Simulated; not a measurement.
```yaml
crystal:
  periodic: [false, false, false]
  atoms:
    - {symbol: K, position_ang: [0.483606, -2.065626, 1.738454]}
    - {symbol: K, position_ang: [-0.464559, 2.074395, -1.733197]}
    - {symbol: S, position_ang: [-0.019047, -0.008769, -0.005257]}
basis:
  gaussian: {orbitals: def2-TZVPD}
magnetization: {spin_polarized: true, initial_magnetization: 0}
hamiltonian: {xc: {name: HF}}
correlation: {method: mp2, frozen_orbitals: {K: 0}}
```

```sh
$ dft run in.yaml --threads 4 --pin off --events-out ev --progress --plain --max-ram 3916MiB
```

It prints (some lines left out):

```
Functional definition: HF
Error: "frozen_orbitals" has no count for S
```

In this input frozen orbitals are typed for one element alone, and the program wants a count for each (the count typed has to fit that element's core, too). The input was rejected before any iteration.

Run time: the calculation behind this (3 atoms in its input) lasted 0.05 s of wall time on 4 threads of Arm Neoverse V1. The host was shared, and the program was a development build.
